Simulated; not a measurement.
Input (RPA@PBE/cc-pVQZ):

Input:
```yaml
crystal:
  periodic: [false, false, false]
  atoms:
    - {symbol: O, position_ang: [-1.29736548, 0.95437683, 0.35818968]}
    - {symbol: C, position_ang: [-0.86902835, 0.07029536, -0.36861758]}
    - {symbol: B, position_ang: [0.67256538, -0.14630227, -0.45264912]}
    - {symbol: F, position_ang: [1.53000965, -0.76070056, 0.29653957]}
    - {symbol: H, position_ang: [-1.53981979, -0.47897051, -1.05942239]}
basis:
  gaussian:
    orbitals: cc-pVQZ
hamiltonian:
  xc: pbe
magnetization: {spin_polarized: true, initial_magnetization: 1}
correlation: {method: rpa, electrons: outside_noble_gas}
```

Output:

```
Functional definition: PBE
integrals: 0.64 GiB planned
1529 factors; integrals over basis functions are off by at most 8.4e-4 eV
mean field: 1.35 GiB planned
mean field evaluation 1: about -6477.6448 eV, gradient 4.8e1 eV
mean field evaluation 2: about -6477.6446 eV, gradient 4.8e1 eV
mean field evaluation 4: about -6482.8661 eV, gradient 3.6e1 eV
mean field evaluation 8: about -6487.9389 eV, gradient 1.5e0 eV
mean field evaluation 16: about -6487.9465 eV, gradient 5.5e-4 eV
mean field evaluation 32: about -6463.6132 eV, gradient 4.6e1 eV
mean field evaluation 64: about -6486.5820 eV, gradient 9.7e0 eV
mean field -6487.94654408 eV, -238.4276378068 hartree, gradient 5.9e-6 eV, S^2 0.761081; 2 other end points of the search recorded, 0 dependent functions left out
4 core orbitals not correlated
reference -6461.35985958 eV, -237.4505951726 hartree; 11, 10 occupied and 235, 236 virtual orbitals, 1529 factors
Total energy: -6494.25795567 eV, -238.6595779047 hartree
```
